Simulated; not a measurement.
`[F][GeH2][NH][GeH3]` + `C=[CH][In]([F])[Cl]` → `[F][In]([Cl])[GeH3]` + `C=C[NH][GeH2][F]`  (redistribution)

Program: an electronic-structure code. Geometries: PBE0-D4/def2-TZVP. ΔE: electronic, gas phase. CCSD(T)/CBS is the MP2 limit (def2-TZVPP, def2-QZVPP) plus CCSD(T) − MP2 in def2-TZVPP, frozen cores. DFT in def2-TZVPP. B3LYP here is the variant with VWN-RPA as its local correlation; programs differ in this. def2 core potentials past Kr. For Ge, In outer-core shells are correlated without core-valence functions, which leaves a few kJ/mol of doubt a bond. Scalar relativity is left out up to krypton. One conformer a species, not always the lowest.

```tsv
species	B3LYP-D4 energy (Eh)
`[F][GeH2][NH][GeH3]`	-4312.44098
`C=[CH][In]([F])[Cl]`	-828.43444
`[F][In]([Cl])[GeH3]`	-2829.28180
`C=C[NH][GeH2][F]`	-2311.60994
```

Work out ΔE.

ΔE = (-2829.28180) + (-2311.60994) − (-4312.44098) − (-828.43444) = -0.01632 Eh = -42.8 kJ/mol. CCSD(T)/CBS gives -23.8 kJ/mol.

Largest T1 diagnostic among the species: 0.014.

From PBE to PBE0 (25 % exact exchange), in def2-TZVPP and without D4, ΔE moves by +5.7 kJ/mol. In def2-TZVPP, CCSD(T) changes the Hartree–Fock value by +4.3 kJ/mol (the triples alone add +1.2 kJ/mol) and MP2 changes it by +5.2 kJ/mol.

Wall-clock times of runs on species here: CCSD(T)/def2-TZVPP single point (4 runs), 4.4 s to 5.2 min each. They ran on 2 to 4 threads of AMD EPYC 7R13 or Arm Neoverse V1 (where recorded), plus one NVIDIA H100 GPU for one of the runs. Some shared hosts and GPUs; development build.
